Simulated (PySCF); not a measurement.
HClTe, singlet, at a GFN2-xTB geometry (core potentials on Te); B3LYP/def2-SVP, ddCOSMO(tetrahydrofuran) (PySCF).

Input for PySCF:
```python
from pyscf import gto, scf, dft, solvent

mol = gto.Mole()
mol.atom = '''
    Te   -0.30154657   -0.28540309    0.38677778
    H    -1.32486444   -0.80170241   -0.79095658
    Cl    1.00031094    0.92015664   -1.13655813
'''
mol.basis = 'def2-svp'
mol.ecp = {'Te': 'def2-svp'}
mol.verbose = 4
mol.build()

mf = dft.RKS(mol)
mf.xc = 'b3lyp'
mf = mf.ddCOSMO()
mf.with_solvent.eps = 7.4257
mf.kernel()
mf.analyze()
```

Task: Predict the main parts of the log of this PySCF run.

Result: 
```
PySCF version 2.14.0

[INPUT] verbose = 4
[INPUT] num. atoms = 3
[INPUT] num. electrons = 42
[INPUT] charge = 0
[INPUT] spin (= nelec alpha-beta = 2S) = 0
[INPUT] symmetry False subgroup None
[INPUT] Mole.unit = angstrom
[INPUT] Symbol           X                Y                Z      unit          X                Y                Z       unit  Magmom
[INPUT]  1 Te    -0.301546570000  -0.285403090000   0.386777780000 AA   -0.569840431102  -0.539333675205   0.730904075267 Bohr   0.0
[INPUT]  2 H     -1.324864440000  -0.801702410000  -0.790956580000 AA   -2.503630943775  -1.514997988304  -1.494691312623 Bohr   0.0
[INPUT]  3 Cl     1.000310940000   0.920156640000  -1.136558130000 AA    1.890313716006   1.738844041300  -2.147783590348 Bohr   0.0

nuclear repulsion = 103.139761787577
number of shells = 21
number of NR pGTOs = 104
number of NR cGTOs = 49
basis = def2-svp
ecp = {'Te': 'def2-svp'}

******** <class 'pyscf.solvent._attach_solvent.ddCOSMORKS'> ********
method = ddCOSMORKS
initial guess = minao
damping factor = 0
level_shift factor = 0
DIIS = <class 'pyscf.scf.diis.CDIIS'>
diis_start_cycle = 1
diis_space = 8
diis_damp = 0
SCF conv_tol = 1e-09
SCF conv_tol_grad = None
SCF max_cycles = 50
direct_scf = True
direct_scf_tol = 1e-13
XC library pyscf.dft.libxc version 7.1.2
    S. Lehtola, C. Steigemann, M. J. T. Oliveira, and M. A. L. Marques,  SoftwareX 7, 1–5 (2018)
XC functionals = b3lyp
    P. J. Stephens, F. J. Devlin, C. F. Chabalowski, and M. J. Frisch,  J. Phys. Chem. 98, 11623 (1994)
radial grids:
    Treutler-Ahlrichs [JCP 102, 346 (1995); DOI:10.1063/1.469408] (M4) radial grids

becke partition: Becke, JCP 88, 2547 (1988); DOI:10.1063/1.454033
pruning grids: <function nwchem_prune>
grids dens level: 3
symmetrized grids: False
atomic radii adjust function: <function treutler_atomic_radii_adjust>
small_rho_cutoff = 0
******** <class 'pyscf.solvent.ddcosmo.ddCOSMO'> ********
lebedev_order = 17 (110 grids per sphere)
lmax = 6
eta = 0.1
eps = 7.4257
frozen = False
equilibrium_solvation = False
radial grids:
    Treutler-Ahlrichs [JCP 102, 346 (1995); DOI:10.1063/1.469408] (M4) radial grids

becke partition: Becke, JCP 88, 2547 (1988); DOI:10.1063/1.454033
pruning grids: <function nwchem_prune>
grids dens level: 3
symmetrized grids: False
atomic radii adjust function: <function treutler_atomic_radii_adjust>
Set gradient conv threshold to 3.16228e-05
Initial guess from minao.
tot grids = 50648
tot grids = 50646
ddCOSMO E_diel = -0.241641048161751
Solvent Energy = -0.241641048161751
init E= -701.363749288074
  HOMO = -0.479419889297719  LUMO = -0.44446741945724  gap/eV = 0.95111
ddCOSMO E_diel = -0.0570944028058214
Solvent Energy = -0.0570944028058214
cycle= 1 E= -727.149541417778  delta_E= -25.8  |g|=  2.7  |ddm|= 7.93
  HOMO = 0.0495625297551001  LUMO = 0.104514211083995  gap/eV = 1.49531
ddCOSMO E_diel = -0.0539520328421951
Solvent Energy = -0.0539520328421951
cycle= 2 E= -727.404789857676  delta_E= -0.255  |g|= 2.47  |ddm|= 7.56
  HOMO = -0.211670344413747  LUMO = -0.0863086607714436  gap/eV = 3.41127
ddCOSMO E_diel = -0.0031273727818624
Solvent Energy = -0.0031273727818624
cycle= 3 E= -728.769647779467  delta_E= -1.36  |g|= 0.154  |ddm|= 3.86
  HOMO = -0.230107255766733  LUMO = -0.0975156507088855  gap/eV = 3.60800
ddCOSMO E_diel = -0.00536160179938328
Solvent Energy = -0.00536160179938328
cycle= 4 E= -728.773070343203  delta_E= -0.00342  |g|= 0.098  |ddm|= 0.328
  HOMO = -0.225569601908639  LUMO = -0.0882613779570818  gap/eV = 3.73635
ddCOSMO E_diel = -0.00394659115715491
Solvent Energy = -0.00394659115715491
cycle= 5 E= -728.775566113164  delta_E= -0.0025  |g|= 0.0129  |ddm|= 0.143
  HOMO = -0.224769387482233  LUMO = -0.087989489434662  gap/eV = 3.72197
ddCOSMO E_diel = -0.00417393580478546
Solvent Energy = -0.00417393580478546
cycle= 6 E= -728.775620846876  delta_E= -5.47e-05  |g|= 0.0029  |ddm|= 0.0204
  HOMO = -0.22458151802681  LUMO = -0.08774375678734  gap/eV = 3.72355
ddCOSMO E_diel = -0.00416128183174946
Solvent Energy = -0.00416128183174946
cycle= 7 E= -728.775623460624  delta_E= -2.61e-06  |g|= 0.000502  |ddm|= 0.00382
  HOMO = -0.224666320346444  LUMO = -0.087813429117972  gap/eV = 3.72396
ddCOSMO E_diel = -0.00415682496035035
Solvent Energy = -0.00415682496035035
cycle= 8 E= -728.775623547308  delta_E= -8.67e-08  |g|= 3.89e-05  |ddm|= 0.000878
  HOMO = -0.224664570699289  LUMO = -0.0878102260826665  gap/eV = 3.72400
ddCOSMO E_diel = -0.00415677257313601
Solvent Energy = -0.00415677257313601
cycle= 9 E= -728.775623547725  delta_E= -4.16e-10  |g|= 9.24e-06  |ddm|= 5.99e-05
  HOMO = -0.224665222588463  LUMO = -0.0878105339421182  gap/eV = 3.72401
ddCOSMO E_diel = -0.00415646428392096
Solvent Energy = -0.00415646428392096
Extra cycle  E= -728.775623547736  delta_E= -1.14e-11  |g|= 8.13e-06  |ddm|= 2.64e-05
converged SCF energy = -728.775623547736
**** SCF Summaries ****
Total Energy =                        -728.775623547736018
Nuclear Repulsion Energy =             103.139761787577172
One-electron Energy =                -1308.696793259622837
Two-electron Energy =                  476.785564388593571
Two-electron Coulomb Energy =          526.303130952156266
DFT Exchange-Correlation Energy =      -49.517566563562681
HOMO-LUMO gap [eV] =                     3.724005761402601
**** MO energy ****
MO #1   energy= -101.49776617638   occ= 2
MO #2   energy= -9.45220145915557  occ= 2
MO #3   energy= -7.22118709981935  occ= 2
MO #4   energy= -7.21149099381213  occ= 2
MO #5   energy= -7.21079423971175  occ= 2
MO #6   energy= -6.29629630594921  occ= 2
MO #7   energy= -4.43730627601988  occ= 2
MO #8   energy= -4.4281319292332   occ= 2
MO #9   energy= -4.4147745046958   occ= 2
MO #10  energy= -1.63561106090116  occ= 2
MO #11  energy= -1.63291387854927  occ= 2
MO #12  energy= -1.6213861380041   occ= 2
MO #13  energy= -1.6136502333859   occ= 2
MO #14  energy= -1.61235860409228  occ= 2
MO #15  energy= -0.821008540957884 occ= 2
MO #16  energy= -0.636717206862606 occ= 2
MO #17  energy= -0.403617341812787 occ= 2
MO #18  energy= -0.364759216182818 occ= 2
MO #19  energy= -0.336293247110882 occ= 2
MO #20  energy= -0.307527055849961 occ= 2
MO #21  energy= -0.224665222588463 occ= 2
MO #22  energy= -0.0878105339421182 occ= 0
MO #23  energy= -0.00633151925120501 occ= 0
MO #24  energy= 0.226128512633316  occ= 0
MO #25  energy= 0.270762870902528  occ= 0
MO #26  energy= 0.293258492227564  occ= 0
MO #27  energy= 0.30911001692779   occ= 0
MO #28  energy= 0.31727999282468   occ= 0
MO #29  energy= 0.326409923316533  occ= 0
Dipole moment(X, Y, Z, Debye): -1.58663, -1.37460,  1.32834
```
